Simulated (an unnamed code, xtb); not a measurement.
One start, two levels: [NbF4]+ (intended: SMILES [F][Nb+]([F])([F])[F]), every atom displaced at random, sigma 0.20 A.

```xyz
5

Nb    -0.0473     0.0109     0.2027
F     -1.1988     0.4560    -1.1634
F      1.3071     1.1482    -0.4450
F      0.8754    -1.5987     0.1542
F     -0.9364    -0.0165     1.2515
```
Charge +1, spin multiplicity 1.

With GFN2-xTB as run in xtb 6.7.1 the first stationary point (minimum) lies 106.0 kcal/mol below the start; the intended bonds are there; point group Td.

Question: What does PBE0/def2-TZVP with def2 ECPs, restricted (unnamed code) give from the same start?

Answer: The same connectivity: the first stationary point (minimum) lies 184.2 kcal/mol below the start; the intended bonds are there; point group Td.
Bond lengths (Å): Nb1–F2 1.784, Nb1–F3 1.784, Nb1–F4 1.784, Nb1–F5 1.784; angles (°): F2–Nb1–F3 109.5, F2–Nb1–F4 109.5, F2–Nb1–F5 109.5, F3–Nb1–F4 109.5, F3–Nb1–F5 109.5, F4–Nb1–F5 109.5.  Bonds are judged by distance (1.2 times the sum of covalent radii, 1.32 for bridging hydrogen, 1.5 where pieces are held stiffly; atoms across a flat four-ring of two O, N, S or halogen bridges, and doubly bridged s-block atoms, are not joined).
